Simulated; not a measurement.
Results of a calculation; reference values are marked as such.
Fr V, configuration [Xe] 4f14 5d9 6s2 6p3 7s1 (not the ground configuration). Code: a radial shooting solver on a logarithmic mesh with Libxc functionals. Model: non-relativistic Kohn-Sham, TPSS, spin-polarised, spherical densities, point nucleus; open shells are filled with parallel spins first (spin-orbit coupling, left out, can overturn this in heavy ions); meta-GGA in the generalised Kohn-Sham scheme; relativity is left out, which matters for an element this heavy.

Radial electron density D(r) = 4 pi r^2 rho(r):

| r (bohr) | D(r) (e/bohr) | spin D(r) |
|---|---|---|
| 0.001265 | 7.661 | 0.000278 |
| 0.001473 | 10.01 | 0.000364 |
| 0.001729 | 13.19 | 0.000482 |
| 0.002013 | 17.02 | 0.000626 |
| 0.002362 | 22.06 | 0.000818 |
| 0.00275 | 27.95 | 0.00105 |
| 0.003227 | 35.43 | 0.00136 |
| 0.003756 | 43.81 | 0.00172 |
| 0.004408 | 53.90 | 0.00220 |
| 0.005132 | 64.48 | 0.00278 |
| 0.006022 | 76.20 | 0.00356 |
| 0.007011 | 87.23 | 0.00455 |
| 0.008227 | 97.78 | 0.00597 |
| 0.009578 | 105.8 | 0.00788 |
| 0.01124 | 111.1 | 0.0108 |
| 0.01308 | 112.7 | 0.0149 |
| 0.01535 | 110.9 | 0.0213 |
| 0.01802 | 107.2 | 0.0303 |
| 0.02098 | 104.3 | 0.0417 |
| 0.02462 | 105.0 | 0.0566 |
| 0.02866 | 111.5 | 0.0724 |
| 0.03363 | 124.8 | 0.0882 |
| 0.03915 | 140.7 | 0.0994 |
| 0.04594 | 154.9 | 0.106 |
| 0.05349 | 160.1 | 0.109 |
| 0.06277 | 154.7 | 0.120 |
| 0.07307 | 143.6 | 0.150 |
| 0.08575 | 135.1 | 0.209 |
| 0.09983 | 137.1 | 0.270 |
| 0.1171 | 147.6 | 0.288 |
| 0.1364 | 153.3 | 0.217 |
| 0.16 | 142.8 | 0.0771 |
| 0.1863 | 119.5 | 0.00971 |
| 0.2186 | 98.75 | 0.155 |
| 0.2545 | 96.43 | 0.466 |
| 0.2987 | 106.6 | 0.690 |
| 0.3477 | 109.0 | 0.545 |
| 0.4081 | 91.65 | 0.141 |
| 0.4789 | 62.91 | 0.0192 |
| 0.5575 | 41.60 | 0.504 |
| 0.6542 | 32.57 | 1.34 |
| 0.7616 | 30.66 | 1.77 |
| 0.8938 | 26.85 | 1.56 |
| 1.04 | 19.91 | 1.18 |
| 1.221 | 12.66 | 1.28 |
| 1.421 | 8.268 | 1.88 |
| 1.668 | 5.874 | 2.40 |
| 1.942 | 4.261 | 2.30 |
| 2.279 | 2.674 | 1.69 |
| 2.653 | 1.524 | 1.11 |
| 3.113 | 0.8715 | 0.745 |
| 3.624 | 0.5671 | 0.538 |
| 4.253 | 0.3236 | 0.320 |
| 4.951 | 0.1429 | 0.142 |
| 5.811 | 0.04159 | 0.0416 |
| 6.764 | 0.008254 | 0.00825 |
| 7.938 | 0.0008696 | 0.000870 |

D(r) has 4 maxima, at r = 0.0130, 0.0535, 0.135, 0.331 bohr, and minima at 0.0224, 0.0900, 0.241 bohr, inside which lie 1.92, 11.45, 30.75 electrons.

The run behind this took 0.27 s of wall time on one thread (processor not recorded).
